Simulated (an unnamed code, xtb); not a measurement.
# Relative energy of two structures of C3H10BGaO

We compare a, `B[CH2][Ga]([CH3])[O]C`, a singlet, with b, a singlet given by its coordinates. Both are isolated molecules in the gas phase, relaxed with r2SCAN-D4/def2-SVP; the shapes shown needn't be the lowest conformers.

a (Å):

```xyz
16

C    -0.7263    0.5713   -1.0219
C     2.3420    0.9285    0.7612
C     0.5364   -2.7772   -1.0450
B    -1.6862    0.2110    0.0985
Ga    0.9811   -0.0867   -0.1902
O     1.3535   -1.8185   -0.4279
H    -2.2273   -0.8736    0.1302
H    -1.8519    0.9637    1.0358
H    -0.5009    1.6379   -1.1812
H    -0.7899    0.0013   -1.9627
H     3.1994    0.2801    0.9922
H     2.6905    1.7847    0.1630
H     1.9315    1.3264    1.7028
H    -0.4600   -2.3883   -1.3353
H     1.0238   -3.1722   -1.9561
H     0.3696   -3.6310   -0.3629
```

b (Å):

```csv
atom,x (Å),y (Å),z (Å)
C,-0.2423,-0.3185,0.2656
C,2.1658,0.1329,0.1754
C,-1.5117,2.1393,2.1287
B,-0.5258,-0.2941,-1.1894
Ga,-0.5328,1.7257,0.4864
O,0.9458,0.2193,0.9119
H,0.2493,0.1261,-2.0163
H,-1.6169,-0.6959,-1.5279
H,-0.8429,-0.8179,1.0346
H,2.1286,0.7247,-0.7520
H,2.3619,-0.9217,-0.0760
H,2.9543,0.5211,0.8342
H,0.1827,2.6700,-0.5190
H,-1.2134,1.4370,2.9228
H,-1.3226,3.1666,2.4743
H,-2.5955,2.0231,1.9678
```

Close contacts (Å): C1–B4 1.48, C1–Ga5 2.08, C1–O6 1.46, C2–O6 1.43, C3–Ga5 1.96, B4–Ga5 2.62, Ga5–O6 2.15, C1–H9 1.10, C2–H10 1.10, C2–H11 1.10, C2–H12 1.10, C3–H14 1.10, C3–H15 1.10, C3–H16 1.10, B4–H7 1.21, B4–H8 1.21, Ga5–H13 1.55.

Q: Which of the two would you expect CCSD(T)/def2-SVP + ΔMP2/def2-TZVPP electronic energies to favour?

A: Structure a; the calculation gives E(b) − E(a) = +33.0 kcal/mol.

Level by level:

```tsv
level	geometry	E(b) − E(a) (kcal/mol)	departure from the last row (kcal/mol)	job, with rough time for the two
r2SCAN-D4/def2-SVP	r2SCAN-D4/def2-SVP	+30.6	−2.4	optimisation, 8.2 min
HF/def2-SVP	r2SCAN-D4/def2-SVP	+39.3	+6.3	part of the CCSD(T) run
MP2/def2-SVP	r2SCAN-D4/def2-SVP	+34.6	+1.6	part of the CCSD(T) run
CCSD(T)/def2-SVP	r2SCAN-D4/def2-SVP	+32.8	−0.1	single point
CCSD(T)/def2-SVP + ΔMP2/def2-TZVPP	r2SCAN-D4/def2-SVP	+33.0		single point, 4.9 min
```

The levels shown agree on the order. The largest departure from CCSD(T)/def2-SVP + ΔMP2/def2-TZVPP is that of HF/def2-SVP, 6.3 kcal/mol. No reliable frequencies are at hand for a or b, so they aren't confirmed as minima. Levels run at GFN2-xTB geometries aren't shown. The last row adds to CCSD(T) the change of the MP2 difference between the two basis sets, here +0.1 kcal/mol.

The correlated steps freeze 14 core orbitals; the filled d shell of Ga is correlated, in a basis made for valence electrons. Codes used: unnamed code, xtb 6.7.1; the last row on 2 threads of Intel(R) Xeon(R) Processor @ 2.50GHz (Skylake/Cascade Lake) on a shared host.

Wall-clock times with 16 atoms in the input: unnamed code (10 runs), 1.2 s to 4.7 min each. They ran on 2 threads of Intel Xeon at 2.5 GHz (Skylake/Cascade Lake). The times give a sense of scale. The machines were shared, and the unnamed code was a development build.
